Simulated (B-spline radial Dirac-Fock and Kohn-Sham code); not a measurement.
**Radiative decay of the M5 hole in Ac²⁺**

System: Ac²⁺ in the configuration [Rn] 7s1.

Calculated with a radial finite-basis atomic code, using a relativistic independent-particle model: LDA orbitals of the hole state, radiative multipoles to third order, Auger rates from the Coulomb interaction with a continuum orbital, Dirac-Fock energies.

```
 line  multipole  energy (eV)  rate (s⁻¹)  share (%)
  Mζ1         E1       2291.2    5.72e+12       2.84
  Mα2         E1       2904.6    9.45e+12       4.68
  Mα1         E1       2913.2    1.85e+14       91.7
M5-O3         E1       3045.6    1.27e+12      0.629
M5-P3         E1       3207.5    2.23e+11      0.110
```

The listed lines hold 100.0 % of the radiative rate. The radiative width is 0.133 eV in the length form and 0.133 eV in the velocity form; the two differ because the transition energies are not eigenvalue differences of the potential that gave the orbitals.
